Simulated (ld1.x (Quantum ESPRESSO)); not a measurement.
## Building the PAW potential for oxygen (O) (LDA (PZ), non-relativistic).

oxygen, PAW, made with ld1.x (Quantum ESPRESSO) 7.5 (LDA (PZ), non-relativistic). Core [He], reference 2s1.5 2p4.5. Waves: 2s (bound): rcut 0.75, rcutus 1.00 bohr; 2s channel at 2.9 Ry: rcut 0.75, rcutus 1.00 bohr; 2p (bound): rcut 1.20, rcutus 1.70 bohr; 2p channel at 1.4 Ry: rcut 1.20, rcutus 1.70 bohr; 3d channel at 0.25 Ry: rcut 1.55, rcutus 1.75 bohr; 3d channel at 1.45 Ry: rcut 1.55, rcutus 1.75 bohr. Local part: all-electron potential smoothed inside 1.30 bohr (lloc = -2). Core correction: Bessel-smoothed model core, default radius (core density twice the valence density). Augmentation charge: BESSEL, radius 0.60 bohr.

Task: Does the generator finish with these settings?

Result: Yes, a potential is produced and its reference levels are reproduced.

Task: Estimate the cutoffs (Ry, on a coarse ladder) from which the occupation-weighted sum of valence levels, in a spherical-Bessel basis at the reference potential, stays within 10 and 1 mRy of its value at 400 Ry.

Result: 25 Ry and 45 Ry.

Task: Does the potential have ghost states?

Result: No extra level below or beside the all-electron valence levels (s, p, d, f tested).

Task: Is the overlap operator S = 1 + Σ q|β⟩⟨β| positive definite (Bessel basis up to 400 Ry)?

Result: Yes: its lowest eigenvalue is 0.34 (s channel).

Its largest configuration-test error is +22 meV (2s2 2p2). Test run stopped at test 4 of 9 (negative rho).

Time and hardware: the run behind this took 0.73 s on one thread (processor not recorded).
